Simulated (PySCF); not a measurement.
## A computed series [M(NC)3]+

Computed with PySCF 2.14.0, PBE0, def2-SVP on the ligands, density fitting, scalar-relativistic core potentials, no spin-orbit coupling, vacuum. Each member is relaxed from one template within its symmetry. Distances are means of the shortest metal–ligand contacts, charges and spins Mulliken's; removal energies are rigid, with the ligand's formal charge and no counterpoise, so too large; for an anion taken off a cation in vacuum most of it is the attraction of opposite charges, and multiply charged cations can part far more cheaply with an electron moved from ligand to metal. lcecp potentials hold a fixed number of 4f electrons in the core, out of states, spins and gaps. Ligands: NC cyanide bound by N.

```
metal      basis on the metal  point group  M–NC (Å)  charge on M (e)  removal of one NC (eV)  strongest infrared band, degenerate modes summed (cm⁻¹)  unstable modes (below −25 cm⁻¹)
   Ce  lcecp-2-SVP with ECP46          C3v     2.126             1.89                   14.33                                                     2012                                0
   Nd  lcecp-2-SVP with ECP48          C3v     2.102             1.76                   14.54                                                     2009                                0
   Tb  lcecp-2-SVP with ECP53          C3v     2.040             1.74                   14.99                                                     2007                                0
   Dy  lcecp-2-SVP with ECP54          C3v     2.031             1.69                   15.07                                                     2008                                0
   Hf     def2-SVP with ECP60          C3v     1.985             1.61                   15.53                                                     2023                                0
   Pb     def2-SVP with ECP60          D3h     2.084             1.43                   14.11                                                     2083                                0
```

Task: What does the calculation give for Pr, lcecp-2-SVP with ECP47?

Result: point group: C3v, M–NC (Å): 2.117, charge on M (e): 1.75, removal of one NC (eV): 14.45, strongest infrared band, degenerate modes summed (cm⁻¹): 2010, unstable modes (below −25 cm⁻¹): 0.
```xyz
7

Pr    0.0000    0.0000    0.7199
N     1.9591    0.0000   -0.0811
C     3.0420    0.0000   -0.6086
N    -0.9796    1.6967   -0.0811
C    -1.5210    2.6344   -0.6086
N    -0.9796   -1.6967   -0.0811
C    -1.5210   -2.6345   -0.6086
```

From Ce to Dy the M–NC distance shrinks by 0.10 Å, the lanthanide contraction, and the energy to remove one NC rises by 0.74 eV.

Moved off a saddle point of the template and relaxed again: Ce, Pr, Nd, Tb, Dy, Hf. One start shape was tried for each, so a minimum needn't be the lowest isomer. Oxidation states forced by the potential, rare, strongly oxidising or of another configuration in reality: [Pr(NC)3]+, [Nd(NC)3]+, [Tb(NC)3]+, [Dy(NC)3]+.

Time and hardware: 28 timed runs behind this (inputs of 7 atoms) needed 0.8 to 92 s of wall time each (median 20 s), on 2 threads of Arm Neoverse V1 or Intel Xeon Platinum 8488C (Sapphire Rapids). The hosts were shared with other jobs, which can slow a run.
